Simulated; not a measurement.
Spin states of bis(trichlorosilyl)methane, started from a rough parent molecule geometry. Each multiplicity (1, 3) was relaxed separately from this start (or a copy with other small noise):

```xyz
11

Cl     3.1859    -0.1372    -1.0670
Si     1.5387     0.5736    -0.1068
Cl     1.9394     0.9175     1.8262
Cl     0.9713     2.3021    -1.0172
C      0.1636    -0.7260    -0.2363
Si    -1.6081    -0.1763     0.2457
Cl    -2.3624     1.0345    -1.1429
Cl    -1.5979     0.6992     2.0639
Cl    -2.7764    -1.8633     0.3494
H      0.4525    -1.5411     0.3522
H      0.0933    -1.0830    -1.2673
```

Charge 0. Energies are electronic, without zero-point terms. Runs at multiplicity 5 are not shown (unconverged, doubtful or too high), so this orders the listed states alone. The multiplicity alone is fixed; the spatial state is the one that the search reached.

Results with PBE0/def2-SVP (unrestricted):

| state | ΔE (kcal/mol) | <S²> | point group | bonding | Hessian |
|---|---|---|---|---|---|
| singlet | 0.0 | 0.00 | C2 | same bonds | very flat minimum (lowest mode 19 cm⁻¹; its symmetry is not resolved) |
| triplet | 100.4 | 2.00 | C1 | complex of CH2Cl5Si2 + Cl (closest contact Cl···Cl 2.7 Å), Cl[Si](Cl)C[Si](Cl)(Cl)Cl.[Cl] | very flat minimum (lowest mode 18 cm⁻¹; its symmetry is not resolved) |

- singlet: Bonds (Å): Cl1–Si2 2.052, Si2–Cl3 2.046, Si2–Cl4 2.047, Si2–C5 1.861, C5–Si6 1.861, C5–H10 1.104, C5–H11 1.104, Si6–Cl7 2.046 (the first ones only); angles (°): Cl1–Si2–Cl3 108.3, Cl1–Si2–Cl4 108.3, Cl1–Si2–C5 108.6, Cl3–Si2–Cl4 109.1, Cl3–Si2–C5 110.6, Cl4–Si2–C5 111.7, Si2–C5–Si6 120.3, Si2–C5–H10 106.8 (the first ones only).
- triplet: Bond lengths (Å): Cl1–Si2 2.054, Si2–Cl3 2.045, Si2–Cl4 2.048, Si2–C5 1.863, C5–Si6 1.879, C5–H10 1.103, C5–H11 1.104, Si6–Cl7 2.069 (the first ones only); angles (°): Cl1–Si2–Cl3 108.4, Cl1–Si2–Cl4 108.2, Cl1–Si2–C5 108.6, Cl3–Si2–Cl4 109.1, Cl3–Si2–C5 110.6, Cl4–Si2–C5 111.7, Si2–C5–Si6 120.4, Si2–C5–H10 106.9 (the first ones only); closest contact between the pieces: Cl8···Cl9 2.72.

triplet: On the way the run lingered on a plateau 5.25 kcal/mol above its end.
triplet: Which piece holds the spin is not read from the run.
